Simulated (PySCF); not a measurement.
HAlClF (SMILES [F][AlH][Cl]), singlet, at a GFN2-xTB geometry (such geometries of metal compounds can be far from the true shape).

PySCF was given this input:
```python
from pyscf import gto, scf, cc

mol = gto.M(
    atom='''
Al   -0.524645    0.166186   -0.424850
H    -1.681842   -0.289788   -1.272256
F    -0.270360    1.792390   -0.515309
Cl    0.643263   -1.058949    0.672534
''',
    basis='cc-pvdz',
    charge=0,
    spin=0,
    verbose=4,
    max_memory=1800,
)

mf = scf.RHF(mol)
mf.kernel()

mycc = cc.CCSD(mf, frozen=11)
mycc.kernel()
et = mycc.ccsd_t()
print('E(CCSD(T)) = %.10f' % (mycc.e_tot + et))
```

**Question.** What coupled-cluster correlation energy (without the perturbative part) does CCSD(T)/cc-pVDZ run with PySCF give?

**Answer.** -0.4038 Eh

**Question.** What is the computed SCF-reference dipole moment (CCSD(T)/cc-pVDZ)?

**Answer.** 1.36 D

**Question.** Give the SCF-reference Mulliken (on the basis functions themselves) charges in atom order at the level CCSD(T)/cc-pVDZ.

**Answer.** Al1 0.95, H2 -0.16, F3 -0.54, Cl4 -0.25

**Question.** What T1 diagnostic does CCSD(T)/cc-pVDZ give?

**Answer.** 0.012

**Question.** What SCF-reference HOMO-LUMO gap does CCSD(T)/cc-pVDZ give?

**Answer.** 14.63 eV
